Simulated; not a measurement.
Ac87+, configuration [He]. All-electron calculation, scalar-relativistic Kohn-Sham, exchange-only LDA, spin-polarised, spherical densities, point nucleus. Program: a radial shooting solver on a logarithmic mesh with Libxc functionals.

Radial electron density D(r) = 4 pi r^2 rho(r):

```
   r/bohr * D(r) (the largest magnitude, 108, reaches the edge; | marks zero)
 0.001179 |         *
 0.001267 |          *
 0.001362 |           *
 0.001463 |            *
 0.001585 |              *
 0.001703 |               *
 0.001831 |                *
 0.001967 |                  *
 0.002114 |                    *
  0.00229 |                      *
 0.002461 |                       *
 0.002645 |                         *
 0.002842 |                           *
 0.003055 |                             *
 0.003309 |                                *
 0.003556 |                                  *
 0.003821 |                                    *
 0.004107 |                                       *
 0.004413 |                                         *
 0.004781 |                                           *
 0.005138 |                                             *
 0.005521 |                                               *
 0.005934 |                                                 *
 0.006377 |                                                   *
 0.006853 |                                                    *
 0.007423 |                                                     *
 0.007978 |                                                      *
 0.008573 |                                                      *
 0.009213 |                                                      *
 0.009901 |                                                     *
  0.01073 |                                                    *
  0.01153 |                                                  *
  0.01239 |                                                *
  0.01331 |                                             *
  0.01431 |                                          *
   0.0155 |                                       *
  0.01665 |                                   *
   0.0179 |                               *
  0.01923 |                            *
  0.02067 |                        *
  0.02239 |                    *
  0.02406 |                *
  0.02586 |             *
  0.02779 |          *
  0.02986 |        *
  0.03209 |     *
  0.03477 |    *
  0.03736 |  *
  0.04015 | *
  0.04315 |*
  0.04637 |*
  0.05023 |*
  0.05398 *
  0.05801 *
```

D(r) has 1 maximum, at r = 0.00857 bohr.

Cost: the calculation behind this took 0.04 s on one thread (processor not recorded).
